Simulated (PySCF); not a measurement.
# Electron correlation in Zn (zinc, neutral)

[Ar] 3d10 4s1 5s1, high-spin 3S determinant (an excited configuration). All numbers are calculated (PySCF 2.14, scalar relativity by spin-free X2C-1e, in x2c-TZVPPall with one added diffuse shell each of s, p, d, f type (7s6p5d3f1g, 80 functions)). Frozen: [Ne]; 20 electrons correlated.

```json
{"level": "CCSD", "correlation energy (mhartree)": "-722.63"}
{"level": "(T)", "correlation energy (mhartree)": "-15.75"}
{"level": "CCSD(T)", "correlation energy (mhartree)": "-738.38"}
```

Diagnostics: T1 = 0.013, D1 = 0.0457, largest double amplitude 0.049.

The outer electron is Rydberg-like, and this basis confines it to a smaller radius and binds it less than a complete one would.

Cost of the coupled-cluster step: about 100 core-seconds, for 20 correlated electrons.

This basis was not built for core-valence correlation, so the inner-shell part is incomplete.
